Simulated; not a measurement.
Reaction (cleavage of the Si–Si bond): `Cl[SiH2][SiH]1CC1` + `N[Si](F)(F)Cl` → `F[Si](F)(Cl)N[SiH2]Cl` + `C1C[SiH2]1`

Computed with an electronic-structure code on PBE0-D4/def2-TZVP structures; ΔE is electronic, products minus reactants. CCSD(T)/CBS adds triple-zeta CCSD(T) − MP2 to the extrapolated MP2 energy (def2 sets, frozen cores). This one scheme is used for every species. Functionals use def2-TZVPP. B3LYP here is the variant with VWN-RPA as its local correlation; programs differ in this. Each species was taken in one conformer, which may not be the lowest.

`Cl[SiH2][SiH]1CC1`:

Cartesian coordinates in Å:
```
Cl -2.203 -1.038 -1.325
Si -2.042 0.431 0.119
Si 0.217 0.592 0.606
C 1.403 0.122 -0.747
C 1.243 -0.937 0.344
H -2.867 0.016 1.282
H -2.614 1.682 -0.441
H 0.666 1.571 1.623
H 1.004 -0.125 -1.725
H 2.357 0.638 -0.791
H 0.742 -1.855 0.058
H 2.094 -1.098 0.997
```

`N[Si](F)(F)Cl`:

```xyz
7

N     0.714    0.003    0.824
Si   -0.416   -0.153   -0.405
F     0.044   -1.311   -1.371
F    -1.812   -0.517    0.232
Cl   -0.728    1.478   -1.573
H     0.499    0.511    1.666
H     1.700   -0.011    0.627
```

`F[Si](F)(Cl)N[SiH2]Cl`:

```xyz
10

F    -0.067   -0.648    2.013
Si    0.703    0.499    1.254
F     2.242    0.257    1.497
Cl    0.265    2.293    2.071
N     0.286    0.414   -0.381
Si   -0.636   -0.790   -1.203
Cl   -2.647   -0.376   -1.173
H     0.511    1.233   -0.930
H    -0.434   -2.085   -0.527
H    -0.221   -0.798   -2.621
```

`C1C[SiH2]1`:

Cartesian coordinates in Å:
```
C -0.471 -0.823 0.169
C -0.033 0.506 0.818
Si 0.482 0.303 -0.944
H -1.536 -0.950 0.006
H 0.005 -1.722 0.545
H -0.824 1.207 1.060
H 0.716 0.435 1.600
H 1.893 -0.011 -1.255
H -0.232 1.054 -1.998
```

```tsv
level	ΔE (kJ/mol)
ωB97X-V	-56.6
PBE	-37.7
PBE0	-43.8
B3LYP	-56.0
CCSD/def2-TZVPP	-61.3
CCSD(T)/def2-TZVPP	-58.4
MP2/def2-QZVPP	-62.2
HF/CBS(def2)	-76.7
```

Q: What does CCSD(T)/CBS give? (Estimate.)

A: Computed: -57.2 kJ/mol. The listed levels differ from it by 0.6, 19.5, 13.4, 1.2, -4.1, -1.2, -5.0, -19.5 kJ/mol.

Largest T1 diagnostic among the species: 0.011.

From PBE to PBE0 (25 % exact exchange), in def2-TZVPP and without D4, ΔE moves by −6.2 kJ/mol. In def2-TZVPP, CCSD(T) changes the Hartree–Fock value by +16.5 kJ/mol (the triples alone add +2.9 kJ/mol) and MP2 changes it by +12.6 kJ/mol.

CCSD(T)/CBS has its own doubt, a few kJ/mol and more with outer-core shells, so smaller differences from it don't rank the levels.

Wall times of runs on species here (7 to 12 atoms): PBE0-D4/def2-TZVPP single point (4 runs), 2.2 to 8.5 s each on 2 to 4 threads, plus one NVIDIA H100 GPU for one of the runs; MP2/def2-QZVPP single point (2 runs), 17 s each on 2 to 4 threads; CCSD(T)/def2-TZVPP single point (4 runs), 11 to 53 s each on 2 to 4 threads, plus one NVIDIA H100 GPU for 2 of the runs; PBE0-D4/def2-TZVP vibrational analysis (2 runs), 1.8 to 3.3 min each on 2 to 3 threads, plus one NVIDIA H100 GPU for one of the runs. They ran on Intel Xeon 6975P-C or Intel Xeon Platinum 8175M (where recorded). Some hosts and some GPUs were shared, so the times are rough. The program was a development build.
